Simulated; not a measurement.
Reactions of CH5B2F, SMILES `BB(C)F`.

Computed with an electronic-structure code on PBE0-D4/def2-TZVP structures; ΔE is electronic, products minus reactants. CCSD(T)/CBS is the MP2 limit (def2-TZVPP, def2-QZVPP) plus CCSD(T) − MP2 in def2-TZVPP, frozen cores. This one scheme is used for every species. Functionals use def2-TZVPP. def2 core potentials past Kr. For I, K outer-core shells are correlated without core-valence functions, which leaves a few kJ/mol of doubt a bond. Scalar relativity is left out up to krypton. Each species was taken in one conformer, which may not be the lowest. Close contacts that the SMILES don't draw, and that count in the energies: I···B 2.66 Å in `BB(C)I`.

```tsv
reaction	r2SCAN-D4 (eV)	B2PLYP (eV)	HF/CBS(def2) (eV)	CCSD(T)/CBS(def2) (eV)
`BB(C)F` + H₂O → `BB(C)O` + H–F	0.13	0.13	0.24	0.10
`BB(C)F` → `BCBF`	-0.42	-0.43	-0.40	-0.43
`BB(C)F` + CH₃OH → `BB(F)OC` + CH₄	-1.51	-1.52	-1.54	-1.49
`BB(C)F` + `NCS` → `BNCS` + `CBF`	-1.93	-1.97	-1.86	-1.92
`BB(C)F` + `CC(=O)O` → `CB(F)OC(C)=O` + BH₃	-1.33	-1.37	-1.52	-1.38
`BB(C)F` + HI → `BB(C)I` + H–F	0.39	0.54	0.94	0.35
`BB(C)F` → `CBBF`	0.08	0.07	0.10	0.07
`BB(C)F` + `C=CC(=C)Cl` → `B/C=C(\Cl)C=C` + `CBF`	-0.60	-0.61	-0.52	-0.57
`BB(C)F` + `[K][I]` → `BB(C)I` + `[F][K]`	1.53	1.69	2.42	1.52
`BB(C)F` + H–F → `CB(F)F` + BH₃	-1.90	-1.95	-2.14	-1.85
```

Largest T1 diagnostic: 0.015, for `CC(=O)O`.

Wall times of runs on species here (2 to 13 atoms): PBE0-D4/def2-TZVPP single point (22 runs), 0.15 to 4.1 s each on 2 to 4 threads, plus one NVIDIA H100 GPU for one of the runs; PBE0-D4/def2-TZVP vibrational analysis (20 runs), 0.8 s to 3.6 min each on 2 to 4 threads. They ran on various AMD EPYC, Arm Neoverse and Intel Xeon processors (where recorded). Some hosts and some GPUs were shared with other jobs. The program was a development build.
